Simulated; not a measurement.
The nitrogen ion N2+, 5 electrons, occupied as [He] 2s2 2p1. Calculated with a radial shooting solver on a logarithmic mesh with Libxc functionals: non-relativistic Kohn-Sham, XLYP, spin-polarised, spherical densities, point nucleus; open shells are filled with parallel spins first.

Radial electron density D(r) = 4 pi r^2 rho(r):

```
   r/bohr * D(r) (the largest magnitude, 7.43, reaches the edge; | marks zero)
 0.008781 |*
 0.009744 | *
  0.01081 | *
   0.0119 | *
  0.01321 |  *
  0.01465 |  *
  0.01613 |   *
   0.0179 |    *
  0.01986 |     *
  0.02186 |      *
  0.02426 |       *
   0.0267 |         *
  0.02963 |          *
  0.03287 |            *
  0.03618 |              *
  0.04015 |                 *
  0.04455 |                    *
  0.04904 |                       *
  0.05441 |                          *
  0.06038 |                              *
  0.06646 |                                 *
  0.07375 |                                     *
  0.08183 |                                         *
  0.09007 |                                            *
  0.09995 |                                                *
   0.1109 |                                                  *
   0.1221 |                                                    *
   0.1355 |                                                      *
   0.1503 |                                                      *
   0.1654 |                                                     *
   0.1836 |                                                   *
   0.2021 |                                                *
   0.2242 |                                            *
   0.2488 |                                       *
   0.2739 |                                  *
   0.3039 |                             *
   0.3372 |                       *
   0.3712 |                   *
   0.4118 |                *
    0.457 |              *
    0.503 |             *
   0.5582 |             *
   0.6193 |              *
   0.6817 |                *
   0.7564 |                 *
   0.8394 |                   *
   0.9239 |                   *
    1.025 |                  *
    1.138 |                 *
    1.252 |               *
    1.389 |            *
    1.529 |         *
    1.697 |      *
    1.883 |    *
    2.073 |  *
      2.3 | *
    2.552 |*
    2.809 *
    3.117 *
    3.459 *
    3.807 *
    4.224 *
```

D(r) has 2 maxima, at r = 0.147, 0.917 bohr, and minima at 0.515 bohr, inside which lie 2.13 electrons.

Run time: the run behind this needed 0.07 s (wall time) on one thread (processor not recorded).
